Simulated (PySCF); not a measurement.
PySCF job for B2(mu-H)2(H)4 (B₂H₆), SMILES B.B (of the two monomers; the molecule is their bridged dimer), neutral, multiplicity 1, M06-2X/def2-TZVPD. The structure is a stationary point at B3LYP-D3(BJ)/def2-TZVP. The isomer is the one that the SMILES or the coordinates give; other isomers of the formula were not compared.

```python
import numpy as np
from pyscf import gto, scf, dft, lo
from pyscf.data import radii
from pyscf.prop.polarizability import rks as pol

mol = gto.M(
    atom='''
    B    -0.00000000    0.00000000    0.87905826
    B     0.00000000   -0.00000000   -0.87905826
    H     0.97414354    0.00000001    0.00000000
    H    -0.00000000    1.03632179    1.45650893
    H     0.00000001   -1.03632180    1.45650893
    H    -0.97414354   -0.00000001   -0.00000000
    H    -0.00000001    1.03632180   -1.45650893
    H     0.00000000   -1.03632179   -1.45650893
    ''',
    basis='def2-TZVPD',
    charge=0,
    spin=0,
    symmetry=True,
    max_memory=1600,
    verbose=4,
)
mf = dft.RKS(mol, xc='m06-2x').density_fit(auxbasis='def2-universal-jkfit')
mf.grids.level = 4
mf.conv_tol = 1e-10
mf.max_cycle = 100
mf.kernel()
mf.analyze()

# [left out here: the lines that compute and print the populations, bond orders and multipoles]
```

It prints:

```
[...]
MO #17 (B3g #2), energy= 0.0920112529230466 occ= 0
MO #18 (B1u #4), energy= 0.118635186493027 occ= 0
MO #19 (B2g #2), energy= 0.132491743070424 occ= 0
MO #20 (B2u #3), energy= 0.132920718322467 occ= 0
MO #21 (B1u #5), energy= 0.138094477029998 occ= 0
MO #22 (Ag #7), energy= 0.155057533046662 occ= 0
MO #23 (Au #1), energy= 0.155545057181426 occ= 0
MO #24 (B3u #3), energy= 0.160633645795541 occ= 0
MO #25 (B1u #6), energy= 0.179371495058788 occ= 0
MO #26 (Ag #8), energy= 0.200497060758959 occ= 0
MO #27 (B2u #4), energy= 0.220203322059871 occ= 0
MO #28 (B3g #3), energy= 0.244705809154361 occ= 0
MO #29 (B1u #7), energy= 0.245000060384893 occ= 0
MO #30 (B2g #3), energy= 0.245789062928521 occ= 0
MO #31 (Ag #9), energy= 0.251057365309963 occ= 0
MO #32 (B3u #4), energy= 0.256755076903483 occ= 0
MO #33 (B1g #2), energy= 0.267654927302115 occ= 0
MO #34 (B1u #8), energy= 0.28638670297191 occ= 0
MO #35 (Ag #10), energy= 0.307475919602684 occ= 0
MO #36 (B2u #5), energy= 0.312281458448644 occ= 0
MO #37 (B3g #4), energy= 0.326508694931623 occ= 0
MO #38 (Ag #11), energy= 0.339156707607421 occ= 0
MO #39 (B3u #5), energy= 0.358193436835172 occ= 0
MO #40 (B2g #4), energy= 0.360531039835814 occ= 0
MO #41 (B3g #5), energy= 0.36160562144568 occ= 0
MO #42 (B1g #3), energy= 0.362952481144556 occ= 0
MO #43 (Au #2), energy= 0.378693049315486 occ= 0
MO #44 (B2u #6), energy= 0.378816978707707 occ= 0
MO #45 (B1u #9), energy= 0.397483364403234 occ= 0
MO #46 (B3u #6), energy= 0.401045034381607 occ= 0
MO #47 (B1u #10), energy= 0.436515338920419 occ= 0
MO #48 (Ag #12), energy= 0.439985510747672 occ= 0
MO #49 (B2u #7), energy= 0.45723601378739 occ= 0
MO #50 (B1u #11), energy= 0.491146708259354 occ= 0
MO #51 (Ag #13), energy= 0.492878513911267 occ= 0
MO #52 (B3u #7), energy= 0.540638352840185 occ= 0
MO #53 (B3g #6), energy= 0.551547825872057 occ= 0
MO #54 (B2u #8), energy= 0.551997407870481 occ= 0
MO #55 (B2g #5), energy= 0.557082297945146 occ= 0
MO #56 (B1u #12), energy= 0.569483210882163 occ= 0
MO #57 (Ag #14), energy= 0.607588094547662 occ= 0
MO #58 (B1u #13), energy= 0.665730224845115 occ= 0
MO #59 (Ag #15), energy= 0.683945897961118 occ= 0
MO #60 (B1g #4), energy= 0.692826846213598 occ= 0
MO #61 (B2g #6), energy= 0.707939860367447 occ= 0
MO #62 (B3g #7), energy= 0.71384507953459 occ= 0
MO #63 (Au #3), energy= 0.732760949984989 occ= 0
MO #64 (Ag #16), energy= 0.784073740762745 occ= 0
MO #65 (B3u #8), energy= 0.815754369777451 occ= 0
MO #66 (B1u #14), energy= 0.88171149149068 occ= 0
MO #67 (Ag #17), energy= 0.907930975282037 occ= 0
MO #68 (B2u #9), energy= 0.925158150826424 occ= 0
MO #69 (B3g #8), energy= 0.97810076096281 occ= 0
MO #70 (B1u #15), energy= 1.0288102436167 occ= 0
MO #71 (B2u #10), energy= 1.14923253497672 occ= 0
MO #72 (Ag #18), energy= 1.15222633333695 occ= 0
MO #73 (B1u #16), energy= 1.22804226512955 occ= 0
MO #74 (B3u #9), energy= 1.23514333556021 occ= 0
MO #75 (B3g #9), energy= 1.31305729953271 occ= 0
MO #76 (B2g #7), energy= 1.35904070517729 occ= 0
MO #77 (B1g #5), energy= 1.4049895455526 occ= 0
MO #78 (B1u #17), energy= 1.44274630711272 occ= 0
MO #79 (B3u #10), energy= 1.50875456379813 occ= 0
MO #80 (B2u #11), energy= 1.54528186241563 occ= 0
MO #81 (B2g #8), energy= 1.56719804785708 occ= 0
MO #82 (Ag #19), energy= 1.66346435966659 occ= 0
MO #83 (B2u #12), energy= 1.71246327964389 occ= 0
MO #84 (B3u #11), energy= 1.73960386300185 occ= 0
MO #85 (Ag #20), energy= 1.76873418531549 occ= 0
MO #86 (B2u #13), energy= 1.78605392421586 occ= 0
MO #87 (Au #4), energy= 1.83615848387836 occ= 0
MO #88 (B2g #9), energy= 1.84121643994423 occ= 0
MO #89 (B1u #18), energy= 1.8837377388186 occ= 0
MO #90 (B3g #10), energy= 1.88474156880089 occ= 0
MO #91 (Ag #21), energy= 1.88794948956683 occ= 0
MO #92 (Ag #22), energy= 1.96169503801437 occ= 0
MO #93 (B1g #6), energy= 1.97169764130765 occ= 0
MO #94 (Au #5), energy= 2.02634430749418 occ= 0
MO #95 (B1u #19), energy= 2.04638636613222 occ= 0
MO #96 (B3g #11), energy= 2.05575294406456 occ= 0
MO #97 (B3u #12), energy= 2.06817911777139 occ= 0
MO #98 (B1u #20), energy= 2.14031736318893 occ= 0
MO #99 (Ag #23), energy= 2.18122984618942 occ= 0
MO #100 (B3u #13), energy= 2.31309225063087 occ= 0
MO #101 (B3g #12), energy= 2.31450284077943 occ= 0
MO #102 (B2u #14), energy= 2.33413814009394 occ= 0
MO #103 (B2g #10), energy= 2.38005545098965 occ= 0
MO #104 (B1u #21), energy= 2.39363111070822 occ= 0
MO #105 (B1g #7), energy= 2.40503488323536 occ= 0
MO #106 (B1g #8), energy= 2.42882613154937 occ= 0
MO #107 (Ag #24), energy= 2.51626031357706 occ= 0
MO #108 (Au #6), energy= 2.54752876037174 occ= 0
MO #109 (B2g #11), energy= 2.59205005277172 occ= 0
MO #110 (B1u #22), energy= 2.75527477242038 occ= 0
MO #111 (B2u #15), energy= 2.75581894654641 occ= 0
MO #112 (Ag #25), energy= 2.81194976221306 occ= 0
MO #113 (B3g #13), energy= 2.98486557680093 occ= 0
MO #114 (B1u #23), energy= 3.07252847260384 occ= 0
MO #115 (B3g #14), energy= 3.09581713338648 occ= 0
MO #116 (Ag #26), energy= 3.12832542021347 occ= 0
MO #117 (B2u #16), energy= 3.1429923339773 occ= 0
MO #118 (B2u #17), energy= 3.20484721632683 occ= 0
MO #119 (B2g #12), energy= 3.20754529082498 occ= 0
MO #120 (B3u #14), energy= 3.2240007963313 occ= 0
MO #121 (B3u #15), energy= 3.29040662530947 occ= 0
MO #122 (B3g #15), energy= 3.38474645953385 occ= 0
MO #123 (B1u #24), energy= 3.41125803263513 occ= 0
MO #124 (Ag #27), energy= 3.4499376525251 occ= 0
MO #125 (B1u #25), energy= 3.73073726614116 occ= 0
MO #126 (Ag #28), energy= 3.75275489715606 occ= 0
MO #127 (Ag #29), energy= 14.8594956985606 occ= 0
MO #128 (B1u #26), energy= 14.9226628322307 occ= 0
 ** Mulliken pop on meta-lowdin orthogonal AOs  **
 ** Mulliken pop  **
pop of  0 B 1s            1.99980
pop of  0 B 2s            0.83960
pop of  0 B 3s            0.00400
pop of  0 B 4s            0.00044
pop of  0 B 5s            0.00011
pop of  0 B 6s            0.00027
pop of  0 B 2px           0.49529
pop of  0 B 2py           1.06548
pop of  0 B 2pz           0.77438
pop of  0 B 3px           0.00707
pop of  0 B 3py           0.00465
pop of  0 B 3pz           0.00634
pop of  0 B 4px           0.00002
pop of  0 B 4py           0.00018
pop of  0 B 4pz           0.00050
pop of  0 B 3dxy          0.00000
pop of  0 B 3dyz          0.00038
pop of  0 B 3dz^2         0.00396
pop of  0 B 3dxz          0.00330
pop of  0 B 3dx2-y2       0.00138
pop of  0 B 4dxy          0.00000
pop of  0 B 4dyz          0.00072
pop of  0 B 4dz^2         0.00010
pop of  0 B 4dxz          0.00042
pop of  0 B 4dx2-y2       0.00026
pop of  0 B 5dxy          0.00000
pop of  0 B 5dyz          0.00031
pop of  0 B 5dz^2         0.00051
pop of  0 B 5dxz          0.00067
pop of  0 B 5dx2-y2       0.00012
pop of  0 B 4f-3          0.00004
pop of  0 B 4f-2          0.00000
pop of  0 B 4f-1          0.00013
pop of  0 B 4f+0          0.00050
pop of  0 B 4f+1          0.00045
pop of  0 B 4f+2          0.00175
pop of  0 B 4f+3          0.00000
pop of  1 B 1s            1.99980
pop of  1 B 2s            0.83960
pop of  1 B 3s            0.00400
pop of  1 B 4s            0.00044
pop of  1 B 5s            0.00011
pop of  1 B 6s            0.00027
pop of  1 B 2px           0.49529
pop of  1 B 2py           1.06548
pop of  1 B 2pz           0.77438
pop of  1 B 3px           0.00707
pop of  1 B 3py           0.00465
pop of  1 B 3pz           0.00634
pop of  1 B 4px           0.00002
pop of  1 B 4py           0.00018
pop of  1 B 4pz           0.00050
pop of  1 B 3dxy          0.00000
pop of  1 B 3dyz          0.00038
pop of  1 B 3dz^2         0.00396
pop of  1 B 3dxz          0.00330
pop of  1 B 3dx2-y2       0.00138
pop of  1 B 4dxy          0.00000
pop of  1 B 4dyz          0.00072
pop of  1 B 4dz^2         0.00010
pop of  1 B 4dxz          0.00042
pop of  1 B 4dx2-y2       0.00026
pop of  1 B 5dxy          0.00000
pop of  1 B 5dyz          0.00031
pop of  1 B 5dz^2         0.00051
pop of  1 B 5dxz          0.00067
pop of  1 B 5dx2-y2       0.00012
pop of  1 B 4f-3          0.00004
pop of  1 B 4f-2          0.00000
pop of  1 B 4f-1          0.00013
pop of  1 B 4f+0          0.00050
pop of  1 B 4f+1          0.00045
pop of  1 B 4f+2          0.00175
pop of  1 B 4f+3          0.00000
pop of  2 H 1s            0.83006
pop of  2 H 2s            0.00648
pop of  2 H 3s            0.00188
pop of  2 H 2px           0.00405
pop of  2 H 2py           0.00008
pop of  2 H 2pz           0.00004
pop of  2 H 3px           0.00024
pop of  2 H 3py           0.00120
pop of  2 H 3pz           0.00036
pop of  3 H 1s            0.96144
pop of  3 H 2s            0.00324
pop of  3 H 3s            0.00123
pop of  3 H 2px           0.00035
pop of  3 H 2py           0.00095
pop of  3 H 2pz           0.00139
pop of  3 H 3px           0.00102
pop of  3 H 3py           0.00059
pop of  3 H 3pz           0.00103
pop of  4 H 1s            0.96144
pop of  4 H 2s            0.00324
pop of  4 H 3s            0.00123
pop of  4 H 2px           0.00035
pop of  4 H 2py           0.00095
pop of  4 H 2pz           0.00139
pop of  4 H 3px           0.00102
pop of  4 H 3py           0.00059
pop of  4 H 3pz           0.00103
pop of  5 H 1s            0.83006
pop of  5 H 2s            0.00648
pop of  5 H 3s            0.00188
pop of  5 H 2px           0.00405
pop of  5 H 2py           0.00008
pop of  5 H 2pz           0.00004
pop of  5 H 3px           0.00024
pop of  5 H 3py           0.00120
pop of  5 H 3pz           0.00036
pop of  6 H 1s            0.96144
pop of  6 H 2s            0.00324
pop of  6 H 3s            0.00123
pop of  6 H 2px           0.00035
pop of  6 H 2py           0.00095
pop of  6 H 2pz           0.00139
pop of  6 H 3px           0.00102
pop of  6 H 3py           0.00059
pop of  6 H 3pz           0.00103
pop of  7 H 1s            0.96144
pop of  7 H 2s            0.00324
pop of  7 H 3s            0.00123
pop of  7 H 2px           0.00035
pop of  7 H 2py           0.00095
pop of  7 H 2pz           0.00139
pop of  7 H 3px           0.00102
pop of  7 H 3py           0.00059
pop of  7 H 3pz           0.00103
 [note: PySCF takes these on meta-Lowdin orbitals]
 ** Mulliken atomic charges  **
charge of    0B =     -0.21314
charge of    1B =     -0.21314
charge of    2H =      0.15561
charge of    3H =      0.02876
charge of    4H =      0.02876
charge of    5H =      0.15561
charge of    6H =      0.02876
charge of    7H =      0.02876
Dipole moment(X, Y, Z, Debye): -0.00000, -0.00000,  0.00000
Mulliken charges [-0.2101 -0.2101  0.1903  0.0099  0.0099  0.1903  0.0099  0.0099] spin [0. 0. 0. 0. 0. 0. 0. 0.]
lowdin charges [-0.1556 -0.1556  0.0711  0.0422  0.0422  0.0711  0.0422  0.0422] spin [0. 0. 0. 0. 0. 0. 0. 0.]
meta_lowdin charges [-0.2131 -0.2131  0.1556  0.0288  0.0288  0.1556  0.0288  0.0288] spin [0. 0. 0. 0. 0. 0. 0. 0.]
IAO charges [-0.209  -0.209   0.1454  0.0318  0.0318  0.1454  0.0318  0.0318] spin [0. 0. 0. 0. 0. 0. 0. 0.]
bond order B1-B2: Mayer -0.167, Wiberg (Lowdin) 1.091
bond order B1-H3: Mayer 0.442, Wiberg (Lowdin) 0.510
bond order B2-H3: Mayer 0.442, Wiberg (Lowdin) 0.510
bond order B1-H4: Mayer 1.175, Wiberg (Lowdin) 0.820
bond order B2-H4: Mayer -0.151, Wiberg (Lowdin) 0.151
bond order B1-H5: Mayer 1.175, Wiberg (Lowdin) 0.820
bond order B2-H5: Mayer -0.151, Wiberg (Lowdin) 0.151
bond order H4-H5: Mayer -0.019, Wiberg (Lowdin) 0.114
bond order B1-H6: Mayer 0.442, Wiberg (Lowdin) 0.510
bond order B2-H6: Mayer 0.442, Wiberg (Lowdin) 0.510
bond order B1-H7: Mayer -0.151, Wiberg (Lowdin) 0.151
bond order B2-H7: Mayer 1.175, Wiberg (Lowdin) 0.820
bond order B1-H8: Mayer -0.151, Wiberg (Lowdin) 0.151
bond order B2-H8: Mayer 1.175, Wiberg (Lowdin) 0.820
bond order H7-H8: Mayer -0.019, Wiberg (Lowdin) 0.114
dipole / D [-0.  0.  0.] traceless quadrupole (Buckingham) / D A [[ 3.3808  0.     -0.    ]
 [ 0.     -1.0454 -0.    ]
 [-0.     -0.     -2.3354]]
ESP charges [-0.2287 -0.2287  0.2315 -0.0014 -0.0014  0.2315 -0.0014 -0.0014]
Isotropic polarizability 33.1089906211
Polarizability anisotropy 10.1869634419
```

Self-consistency was reached.

Cost: very roughly 60 core-seconds.
